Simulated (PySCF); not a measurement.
## Finite-field polarisability of Po (polonium, neutral)

[Xe] 4f14 5d10 6s2 6p4, high-spin 3P determinant. All numbers are calculated (PySCF 2.14, scalar relativity through the core potential, in aug-cc-pwCVTZ-PP with ECP60MDF (8s7p6d4f1g, 96 functions)). Frozen: 5s2 5p6 5d10. Energy changes in a uniform field (μhartree):

```csv
axis,F (au),HF,MP2,CCSD,CCSD(T)
x,0.0022,-99.929,-102.076,-102.089,-102.539
x,0.0044,-399.891,-408.492,-408.547,-410.352
y,0.002,-102.303,-104.783,-104.448,-105.184
y,0.004,-409.543,-419.489,-418.149,-421.102
```

By symmetry the remaining axis equals x.

(1) Derive α along x at CCSD(T) from the two fields.

(2) And the mean polarisability at each level?

Spin-orbit coupling is strong in this species (close to jj coupling), so the high-spin LS determinant is a model state, not a physical level.

Answers

(1) With ΔE = −αF²/2 − γF⁴/24, α = −(16 ΔE(F) − ΔE(2F))/(6F²) = 42.36 bohr³.

(2) The components xx, yy, zz at CCSD(T) are 42.36, 52.58, 42.36, the third axis being equal by symmetry to one of the two computed. Means: HF 44.57, MP2 45.57, CCSD 45.52, CCSD(T) 45.77 bohr³. Reference: 44 ± 4 bohr³ (recommended; Schwerdtfeger and Nagle, table of static dipole polarizabilities (2023 update)).
